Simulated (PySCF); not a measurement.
The same groups moved round the core (azulene cyano). All species are isolated molecules in the gas phase. Strings in code marks are SMILES.

The HOMO–LUMO gap from two functionals at the same geometries (B3LYP-D3(BJ)/def2-SVP), both in PySCF: PBE-D3(BJ)/def2-TZVP and B3LYP-D3(BJ)/def2-TZVP. B3LYP has the VWN-RPA correlation part, as in Gaussian. 

```csv
species,B3LYP-D3(BJ)/def2-TZVP (eV)
`N#Cc1cc2cccccc-2c1`,3.15
`c1ccc2ccc(ccc1-2)C#N`,2.99
`N#Cc1ccc2cccccc1-2`,3.25
`N#Cc1cccc2cccc-2c1`,3.25
```

**Question.** What does PBE-D3(BJ)/def2-TZVP give for each?

**Answer.** 
- `N#Cc1cc2cccccc-2c1`: 1.97
- `c1ccc2ccc(ccc1-2)C#N`: 1.83
- `N#Cc1ccc2cccccc1-2`: 2.04
- `N#Cc1cccc2cccc-2c1`: 2.06
Over these rows, drawn at random from the members with no instability flagged (it was tested for open shells, ions and some series alone), PBE minus B3LYP-D3(BJ): mean -1.19 eV, from -1.21 eV to -1.16 eV.
